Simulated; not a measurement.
Species: the terbium ion Tb7+. Configuration: [Kr] 4d10 4f7 5s2 5p3. All-electron calculation, Dirac Kohn-Sham, PBE, spin-unpolarised, spherical densities, finite nucleus; open shells fill j = l - 1/2 first; Fermi nuclear charge, rms radius 5.06 fm. Program: a radial shooting solver on a logarithmic mesh with Libxc functionals.

Normalised radial functions P(r) = r R(r) (large component), r in bohr:

r,4f5/2,4f7/2
0.003613,0.0000,0.0000
0.004781,0.0000,0.0000
0.006326,0.0000,0.0000
0.00837,0.0000,0.0000
0.01107,0.0001,0.0000
0.01465,0.0002,0.0001
0.01939,0.0004,0.0004
0.02565,0.0012,0.0011
0.03421,0.0033,0.0030
0.04527,0.0083,0.0078
0.0599,0.0204,0.0193
0.07925,0.0474,0.0454
0.1049,0.1033,0.0997
0.1387,0.2076,0.2018
0.1836,0.3793,0.3708
0.2429,0.6188,0.6081
0.3214,0.8867,0.8753
0.4252,1.0999,1.0906
0.5626,1.1644,1.1597
0.7444,1.0472,1.0482
0.9929,0.7914,0.7970
1.314,0.4999,0.5070
1.738,0.2467,0.2523
2.3,0.0870,0.0899
3.043,0.0192,0.0201
4.026,0.0022,0.0024
5.327,0.0001,0.0001

4f5/2: eigenvalue -105.86 eV, 0 radial nodes, <r> = 0.745 bohr, 90 % of the charge inside 1.22 bohr. 4f7/2: eigenvalue -104.91 eV, 0 radial nodes, <r> = 0.752 bohr, 90 % of the charge inside 1.23 bohr.

The calculation behind this took 0.18 s of wall time on one thread (processor not recorded).
